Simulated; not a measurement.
# Nudged elastic band run: C$_{2}$H$_{4}$NSi, charge +1

Input:

```yaml
crystal:
  periodic: [false, false, false]
  atoms:
    - { symbol: C, position_ang: [2.12459, -1.131432, -1.597094] }
    - { symbol: C, position_ang: [1.428517, -0.518141, -0.627957] }
    - { symbol: "N", position_ang: [0.735677, 0.048481, 0.255576] }
    - { symbol: Si, position_ang: [-1.182555, 0.264869, 0.218966] }
    - { symbol: H, position_ang: [1.261533, 0.425221, 1.065669] }
    - { symbol: H, position_ang: [-1.524707, -0.394269, -1.062862] }
    - { symbol: H, position_ang: [-1.556382, -0.441321, 1.472364] }
    - { symbol: H, position_ang: [-1.286684, 1.746592, 0.275328] }
total_charge: 1
basis:
  gaussian: { orbitals: cc-pVDZ }
hamiltonian:
  xc: pbe0
neb:
  order_check: false
  images: 5
  f_tol: 0.03
  max_iterations: 60
  initial_path: idpp
  final_atoms:
    - { symbol: C, position_ang: [2.55983268, 0.2911811, -1.30603447] }
    - { symbol: C, position_ang: [1.54124319, -0.15240515, -0.55383494] }
    - { symbol: "N", position_ang: [0.55953732, -0.52656282, 0.13774943] }
    - { symbol: Si, position_ang: [-1.15355405, 0.35724048, 0.23743188] }
    - { symbol: H, position_ang: [0.70607448, -1.38730806, 0.6967075] }
    - { symbol: H, position_ang: [-2.04941379, -0.73939054, -0.21546131] }
    - { symbol: H, position_ang: [-1.2150626, 0.66123666, 1.69146165] }
    - { symbol: H, position_ang: [-0.94866824, 1.49600833, -0.68802974] }
```

Command:

```bash
$ dft run input.yaml --threads 1 --pin off --max-ram 2048MiB --backend cpu --events-out ev --progress --plain --runs-dir out
```

Output, in part (warnings, iteration lines, the closing report on the highest movable image, with atoms numbered from 0):

```
NEB end point (image 0): max|allowed force component| = 6.216e-3 eV/Å (the criterion of neb.relax_end_points is 1.000e-2)
NEB end point (image 6): max|allowed force component| = 7.830e-3 eV/Å (the criterion of neb.relax_end_points is 1.000e-2)
NEB iter   1: max|band force component| = 7.446e-1 eV/Å  barrier→ = 0.0835 eV  barrier← = 0.0835 eV  Δτ_max = 0.0483 Å  (206 SCF iters)
NEB iter   2: max|band force component| = 4.327e-1 eV/Å  barrier→ = 0.0624 eV  barrier← = 0.0624 eV  CI = image 3  Δτ_max = 0.2000 Å  (183 SCF iters)
NEB iter   3: max|band force component| = 1.329e0 eV/Å  barrier→ = 0.1480 eV  barrier← = 0.1480 eV  CI = image 5  Δτ_max = 0.1000 Å  (171 SCF iters)
NEB iter   4: max|band force component| = 5.373e-1 eV/Å  barrier→ = 0.0418 eV  barrier← = 0.0418 eV  CI = image 2  Δτ_max = 0.0773 Å  (178 SCF iters)
NEB iter   5: max|band force component| = 2.221e-1 eV/Å  barrier→ = 0.0395 eV  barrier← = 0.0395 eV  CI = image 3  Δτ_max = 0.0335 Å  (181 SCF iters)
NEB iter   6: max|band force component| = 1.598e-1 eV/Å  barrier→ = 0.0379 eV  barrier← = 0.0379 eV  CI = image 3  Δτ_max = 0.0257 Å  (183 SCF iters)
NEB iter   7: max|band force component| = 1.085e-1 eV/Å  barrier→ = 0.0368 eV  barrier← = 0.0368 eV  CI = image 3  Δτ_max = 0.0471 Å  (174 SCF iters)
NEB iter   8: max|band force component| = 3.805e-2 eV/Å  barrier→ = 0.0367 eV  barrier← = 0.0367 eV  CI = image 3  Δτ_max = 0.0151 Å  (172 SCF iters)
NEB iter   9: max|band force component| = 6.667e-2 eV/Å  barrier→ = 0.0367 eV  barrier← = 0.0366 eV  CI = image 3  Δτ_max = 0.0076 Å  (160 SCF iters)
NEB iter  10: max|band force component| = 2.869e-2 eV/Å  barrier→ = 0.0367 eV  barrier← = 0.0367 eV  CI = image 3  Δτ_max = 0.0000 Å  (302 SCF iters)
Total energy: -11485.59760166 eV, -422.0879266432 hartree
Atom 0 at     2.344124    -0.034027    -1.681850 Å, force    -0.000324    -0.000414    -0.001017 eV/Å
Atom 1 at     1.502081    -0.173541    -0.646267 Å, force    -0.000699    -0.000866     0.004007 eV/Å
Atom 2 at     0.678065    -0.283400     0.296945 Å, force     0.005331     0.006202    -0.001524 eV/Å
Atom 3 at    -1.191777     0.237496     0.224108 Å, force     0.000838    -0.002349    -0.001336 eV/Å
Atom 4 at     1.052511    -0.686565     1.175212 Å, force    -0.000914    -0.002749    -0.001645 eV/Å
Atom 5 at    -1.686389    -0.633378    -0.871939 Å, force    -0.002155     0.000147     0.001295 eV/Å
Atom 6 at    -1.625171    -0.109154     1.598719 Å, force    -0.002335     0.000107     0.000416 eV/Å
Atom 7 at    -1.073455     1.682568    -0.094938 Å, force     0.000259    -0.000078    -0.000195 eV/Å
Dipole moment:    -0.200919    -0.117966     0.490920 e Å
```

The forces met the threshold. A vibrational analysis at the climbing image gives one clearly imaginary mode, 103i cm⁻¹: a first-order saddle point. Limits of this set-up: the dipole of an ion depends on the origin.

Final band (atoms are numbered from 1 in the order of the input):

| image | path coordinate (Å) | energy (kcal/mol) | dihedral C2–N3–Si4–H6 (°) |
| --- | --- | --- | --- |
| 0 | 0.00 | 0.0 | 0 |
| 1 | 0.57 | 0.2 | 20 |
| 2 | 1.14 | 0.6 | 40 |
| 3 | 1.72 | 0.8 | 60 |
| 4 | 2.28 | 0.6 | 81 |
| 5 | 2.85 | 0.2 | 101 |
| 6 | 3.42 | 0.0 | 121 |

The run took 2.4 min on 1 thread of Arm Neoverse V2, with other jobs on the host, peak memory 0.15 GiB.
